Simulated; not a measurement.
Problem. Charge is removed step by step from the 7s1/2 level of Am, starting from [Rn] 5f7 7s2. Calculated with a radial shooting solver on a logarithmic mesh with Libxc functionals: Dirac Kohn-Sham, PBEsol, spin-unpolarised, spherical densities, finite nucleus; open shells fill j = l - 1/2 first; Fermi nuclear charge, rms radius 5.9048 fm. At the starting occupation the eigenvalue is -3.897 eV. Estimate the energy to remove one whole electron from this level, the eigenvalue at the end, and how far E(n) bends from a straight line.

Solution. Delta-SCF 6.403 eV; final eigenvalue -9.003 eV; the deviation from the straight line is -0.639 eV at 0.5 electron removed, the largest on the grid computed. Slater's transition state (half an electron removed) gives 6.379 eV. Integrating minus the eigenvalue over the occupation (Janak's theorem) gives 6.403 eV. The mean slope of the eigenvalue, de/dn, is 5.11 eV per electron. Ionisation energy of Am in the NIST Atomic Spectra Database: 5.974 eV (measured).

Beside tabulated values, note that spin-unpolarised runs miss the spin-polarisation part of the exchange energy of open shells.

Run times: 5 timed runs behind this needed 0.21 to 0.23 s of wall time each (median 0.23 s), on one thread (processor not recorded).
